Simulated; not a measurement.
The numbers below are computed, except where a source is named.
Ionisation ladder of rhenium, from Re to Re21+. Each ion is in the ground configuration listed by NIST, and IE = E(next ion) - E(this ion). Code: a radial shooting solver on a logarithmic mesh with Libxc functionals. Model: scalar-relativistic Kohn-Sham, SCAN, spin-polarised, spherical densities, finite nucleus; open shells are filled with parallel spins first (spin-orbit coupling, left out, can overturn this in heavy ions); meta-GGA in the generalised Kohn-Sham scheme; Fermi nuclear charge, rms radius 5.3698 fm.

| species | configuration | E (hartree) | IE, Delta-SCF (eV) | -e(HOMO) (eV) | HOMO | <r> HOMO (bohr) | IE, NIST (eV) | kind | error (eV) |
|---|---|---|---|---|---|---|---|---|---|
| Re | [Xe] 4f14 5d5 6s2 | -16692.0985 | 7.509 | 5.133 | 6s down | 3.29 | 7.834 | exp. | -0.324 |
| Re+ | [Xe] 4f14 5d5 6s1 | -16691.8226 | 17.438 | 13.790 | 6s up | 2.82 | 16.6 | semi-emp. | +0.838 |
| Re2+ | [Xe] 4f14 5d5 | -16691.1818 | 28.627 | 22.926 | 5d up | 1.76 | 27 | theory | +1.627 |
| Re3+ | [Xe] 4f14 5d4 | -16690.1297 | 40.714 | 34.518 | 5d up | 1.66 | 39 | theory | +1.614 |
| Re4+ | [Xe] 4f14 5d3 | -16688.6335 | 53.691 | 47.084 | 5d up | 1.59 | 52 | theory | +1.791 |
| Re5+ | [Xe] 4f14 5d2 | -16686.6604 | 67.396 | 60.453 | 5d up | 1.52 | 67 | theory | +0.396 |
| Re6+ | [Xe] 4f14 5d1 | -16684.1837 | 81.633 | 74.478 | 5d up | 1.47 | 82.71 | semi-emp. | -1.077 |
| Re7+ | [Xe] 4f14 | -16681.1837 | 148.24 | 138.92 | 4f | 0.572 | 144.4 | semi-emp. | +3.8 |
| Re8+ | [Kr] 4d10 4f14 5s2 5p5 | -16675.7359 | 167.29 | 157.52 | 5p down | 1.12 | 165 | theory | +2.3 |
| Re9+ | [Kr] 4d10 4f14 5s2 5p4 | -16669.5882 | 185.80 | 177.12 | 5p down | 1.10 | 187 | theory | -1.2 |
| Re10+ | [Kr] 4d10 4f14 5s2 5p3 | -16662.7602 | 209.99 | 200.69 | 5p up | 1.09 | 208 | theory | +2.0 |
| Re11+ | [Kr] 4d10 4f14 5s2 5p2 | -16655.0434 | 245.68 | 219.80 | 5p up | 1.07 | 236 | theory | +9.7 |
| Re12+ | [Kr] 4d10 4f13 5s2 5p2 | -16646.0146 | 234.62 | 244.39 | 5p up | 1.05 | 268 | theory | -33.4 |
| Re13+ | [Kr] 4d10 4f14 5s2 | -16637.3925 | 295.88 | 278.67 | 4f | 0.547 | 291 | theory | +4.9 |
| Re14+ | [Kr] 4d10 4f13 5s2 | -16626.5193 | 331.20 | 313.33 | 4f down | 0.535 | 330 | theory | +1.2 |
| Re15+ | [Kr] 4d10 4f12 5s2 | -16614.3478 | 367.84 | 349.33 | 4f down | 0.524 | 377 | theory | -9.2 |
| Re16+ | [Kr] 4d10 4f11 5s2 | -16600.8301 | 400.05 | 386.60 | 4f down | 0.513 | 403 | theory | -3.0 |
| Re17+ | [Kr] 4d10 4f12 | -16586.1287 | 425.36 | 406.16 | 4f down | 0.515 | 429 | theory | -3.6 |
| Re18+ | [Kr] 4d10 4f11 | -16570.4970 | 464.58 | 444.81 | 4f down | 0.505 | 476 | theory | -11.4 |
| Re19+ | [Kr] 4d10 4f10 | -16553.4241 | 504.94 | 484.62 | 4f down | 0.496 | 520 | theory | -15.1 |
| Re20+ | [Kr] 4d10 4f9 | -16534.8678 | 546.37 | 525.53 | 4f down | 0.487 | 570 | theory | -23.6 |
| Re21+ | [Kr] 4d10 4f8 | -16514.7890 | 588.83 | 567.50 | 4f down | 0.478 | 620 | theory | -31.2 |

Reference values: NIST Atomic Spectra Database (exp. = measured, semi-emp. = semi-empirical, theory = theoretical value adopted there). Errors are taken from the NIST values before rounding. The ionisation energy per charge of the ion left behind rises most, in proportion, at Re7+ ([Xe] 4f14), from 11.662 to 18.530 eV. Against the entries that are not theoretical the mean signed error is +0.6 % and the largest +5.0 %. Open shells are spherical and high-spin; term and fine-structure splittings are not resolved. Spin-orbit splitting is averaged out at the scalar-relativistic level. Where the value falls from one ion to the next, the NIST configurations are not the lowest of this model.

Time and hardware: 23 timed runs behind this needed 0.2 to 0.41 s of wall time each (median 0.23 s), on one thread (processor not recorded).
